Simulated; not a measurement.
Minus the highest occupied eigenvalue as an estimate of the ionisation energy, Tc40+ to Tc42+. The LB94 potential has the -1/r tail that LDA and GGA lack but no energy functional. All-electron calculation, Dirac Kohn-Sham, LB94 model potential, spin-unpolarised, spherical densities, finite nucleus; Fermi nuclear charge, rms radius 4.4112 fm. Program: a radial shooting solver on a logarithmic mesh with Libxc functionals.

Tc40+: configuration [He] 2s1; HOMO 2s1/2; -e(HOMO) (eV) 5995.1; <r> (bohr) 0.139; IE, NIST (eV) 6008.4; kind theory
Tc41+: configuration [He]; HOMO 1s1/2; -e(HOMO) (eV) 24956; <r> (bohr) 0.0340; IE, NIST (eV) 25004.5; kind theory
Tc42+: configuration 1s1; HOMO 1s1/2; -e(HOMO) (eV) 25618; <r> (bohr) 0.0338; IE, NIST (eV) 25787.0; kind theory

Reference values: NIST Atomic Spectra Database (exp. = measured, semi-emp. = semi-empirical, theory = theoretical value adopted there). Spin polarisation and multiplet splitting are left out.

Beside tabulated values, note that spin-unpolarised runs miss the spin-polarisation part of the exchange energy of open shells.

Time and hardware: 3 timed runs behind this took 0.01 to 0.03 s of wall time each, on one thread (processor not recorded).
